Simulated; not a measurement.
Reactions of `N=C=C[SiH3]`.

Calculated with an electronic-structure code (gas phase, PBE0-D4/def2-TZVP geometries, no zero-point term in ΔE). CCSD(T)/CBS adds triple-zeta CCSD(T) − MP2 to the extrapolated MP2 energy (def2 sets, frozen cores). This one scheme is used for every species. Functionals use def2-TZVPP. For Ge outer-core shells are correlated without core-valence functions, which leaves a few kJ/mol of doubt a bond. Scalar relativity is left out up to krypton. Each species was taken in one conformer, which may not be the lowest. Close contacts that the SMILES don't draw, and that count in the energies: Al···F 1.96 Å in `F[CH](F)[AlH2]`; Al···F 1.99 Å in `F[CH](F)[AlH][SiH3]`.

```
                                                                     reaction  HF/CBS(def2) (kJ/mol)  ωB97X-V (kJ/mol)  PBE-D4 (kJ/mol)
               `N=C=C[SiH3]` + `C[O][Zn][OH]` → `C[O][Zn][O][SiH3]` + `C=C=N`                   -112               -85              -67
                    `N=C=C[SiH3]` + `CO[SiH2]N` → `N[SiH2]O[SiH3]` + `CC=C=N`                   -149              -131             -120
           `N=C=C[SiH3]` + `F[CH](F)[AlH2]` → `F[CH](F)[AlH][SiH3]` + `C=C=N`                     25                14                3
                  `N=C=C[SiH3]` + `F[SiH](F)S` → `F[SiH](F)S[SiH3]` + `C=C=N`                    -37               -40              -41
            `N=C=C[SiH3]` + `O[Si]1(Cl)CO1` → `[SiH3]O[Si]1(Cl)CO1` + `C=C=N`                   -101               -80              -66
 `N=C=C[SiH3]` + `[NH2][Al]([OH])[SH]` → `[NH2][Al]([SH])[O][SiH3]` + `C=C=N`                   -113               -90              -77
`N=C=C[SiH3]` + `C[SiH]1[CH2][GeH2]1` → `[SiH3][SiH]1[CH2][GeH2]1` + `CC=C=N`                     58                50               39
`N=C=C[SiH3]` + `CO[B]([AlH2])[SiH3]` → `[AlH2][B]([SiH3])[SiH3]` + `COC=C=N`                    244               237              232
                                               `N=C=C[SiH3]` → `[SiH3]C1C=N1`                    137               112              126
                              `N=C=C[SiH3]` + `OBCl` → `[SiH3]OBCl` + `C=C=N`                    -79               -62              -48
```

**Question.** Give the CCSD(T)/CBS values in the same order. (Estimate.)

**Answer.** The program gave: -85, -138, 16, -41, -81, -90, 51, 242, 114, -63 kJ/mol.

Largest T1 diagnostic: 0.017, for `C[O][Zn][OH]`.

Wall times of runs on species here (5 to 13 atoms): PBE0-D4/def2-TZVPP single point (23 runs), 0.6 to 4.5 s each on 2 to 4 threads, plus one NVIDIA H100 GPU for one of the runs; wB97X-V/def2-TZVPP single point (23 runs), 1.6 to 13 s each on 2 to 4 threads, plus one NVIDIA H100 GPU for one of the runs; PBE0-D4/def2-TZVP relaxation (23 runs), 7.5 s to 1.9 min each on 2 to 4 threads, plus one NVIDIA H100 GPU for 2 of the runs; PBE0-D4/def2-TZVP vibrational analysis (15 runs), 15 s to 3.2 min each on 2 to 4 threads, plus one NVIDIA H100 GPU for one of the runs. They ran on various AMD EPYC and Arm Neoverse processors (where recorded). Some hosts and some GPUs were shared, and the program was a development build.
